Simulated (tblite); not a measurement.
Method: GFN2-xTB as coded in tblite; computed harmonic values from a numerical Hessian at the method's own geometry, unscaled. Errors from tens to a few hundred cm⁻¹ against measured bands are possible. Modes of hydrogen on arsenic, phosphorus, silicon and sulfur can be 10 to 20 % off. One conformer each. Open shells enter through the occupations alone, without spin polarisation, and single modes of such species can be off by tens of per cent. Thermal functions are those of the rigid rotor and harmonic oscillator, without mixing of conformers.

Question: Order these by their zero-point energy, highest first (kcal/mol).
A. `CC(C)([SiH3])Cl`
B. `C[P+](C)(C)C1CC1`
C. `C[C@@H]1CC[C@@H](C)[PH2+]1`
D. `NC[C@@H]1CCC[AsH]1`
E. `COCC[C@@H](C)F`
F. `[SiH3]P([SiH3])[SiH2]S`
G. `CS[C@@H]1C[C]1F` [radical]

Answer: C (115.3), B (113.7), D (101.4), E (96.3), A (66.9), G (54.6), F (47.4).

| SMILES | atoms | mass (u) | symmetry number | modes under 300 cm⁻¹ | ZPE (kcal/mol) | S translation (cal/(mol K)) | S rotation | S vibration | S spin | S | Cp |
| --- | --- | --- | --- | --- | --- | --- | --- | --- | --- | --- | --- |
| C[C@@H]1CC[C@@H](C)[PH2+]1 | 21 | 117.08 | 2 | 6 | 115.3 | 42.8 | 28.3 | 41.6 | 0.0 | 112.7 | 57.3 |
| C[P+](C)(C)C1CC1 | 21 | 117.08 | 1 | 9 | 113.7 | 42.8 | 29.8 | 50.9 | 0.0 | 123.5 | 59.9 |
| NC[C@@H]1CCC[AsH]1 | 19 | 161.02 | 1 | 5 | 101.4 | 43.7 | 30.1 | 37.5 | 0.0 | 111.3 | 53.0 |
| COCC[C@@H](C)F | 18 | 106.08 | 1 | 7 | 96.3 | 42.5 | 29.6 | 41.3 | 0.0 | 113.4 | 49.4 |
| CC(C)([SiH3])Cl | 14 | 108.02 | 1 | 5 | 66.9 | 42.5 | 28.9 | 33.0 | 0.0 | 104.4 | 42.9 |
| CS[C@@H]1C[C]1F | 12 | 105.02 | 1 | 4 | 54.6 | 42.5 | 28.9 | 27.8 | 1.4 | 100.6 | 37.8 |
| [SiH3]P([SiH3])[SiH2]S | 14 | 155.95 | 1 | 8 | 47.4 | 43.6 | 31.2 | 58.2 | 0.0 | 133.1 | 53.9 |

Entropies and Cp are for 500 K and 1 bar.

Timing: 6 of the runs behind this (GFN2-xTB harmonic vibrations; inputs of 12 to 21 atoms) took 0.28 to 1.3 s of wall time each (median 0.72 s), on one thread of various Arm Neoverse processors. The hosts were shared, so the times are rough.
